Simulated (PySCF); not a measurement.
Isomers of C6H4ClNO2. Computed with PySCF 2.14.0, PBE0-D3(BJ)/def2-SVP geometry optimisation, gas phase. One conformer each; no zero-point energy, no entropy. No frequencies were run at this level. Point groups hold within 0.08 Å.

Question: Order them by energy at this level, lowest first, and give relative energies in kcal/mol.
A. `O=[N+]([O-])C1=CC=CC=C1Cl`
B. `O=[N+]([O-])C1=CC=C(Cl)C=C1`

Answer: B (0.0), A (7.0).

| SMILES | E (Eh) | E rel (kcal/mol) | dipole (D) | point group | A, B, C (MHz) |
| --- | --- | --- | --- | --- | --- |
| O=[N+]([O-])c1ccc(Cl)cc1 | -895.26838 | 0.0 | 3.10 | C2v | 3990, 572.3, 500.5 |
| O=[N+]([O-])c1ccccc1Cl | -895.25722 | 7.0 | 4.70 | C1 | 1512, 1237, 702.0 |

Q: How do the relative energies change in single points at B3LYP/pcSseg-1 (no added dispersion term) on the same geometries?

A: 
| SMILES | PBE0-D3(BJ)/def2-SVP (kcal/mol) | B3LYP/pcSseg-1 (kcal/mol) | shift |
| --- | --- | --- | --- |
| O=[N+]([O-])c1ccc(Cl)cc1 | 0.0 | 0.0 | 0.0 |
| O=[N+]([O-])c1ccccc1Cl | 7.0 | 7.8 | +0.8 |

Each column counts from its own lowest isomer. The order is unchanged; the largest shift is 0.8 kcal/mol.

Q: As an exercise, what shares would exp(−E/RT) give at 2000 K from these electronic energies alone (no entropy, no degeneracies)?

A: RT = 3.974 kcal/mol: O=[N+]([O-])c1ccc(Cl)cc1 85.4 %, O=[N+]([O-])c1ccccc1Cl 14.6 %.

Wall times with 14 atoms in the input: B3LYP/pcSseg-1 NMR shielding (2 runs), 27 to 40 s each; PBE0-D3(BJ)/def2-SVP geometry optimisation (2 runs), 95 s to 2.3 min each. They ran on one thread of Arm Neoverse V1 (where recorded). The times give a sense of scale, and aren't a controlled comparison. Some hosts were shared with other jobs.
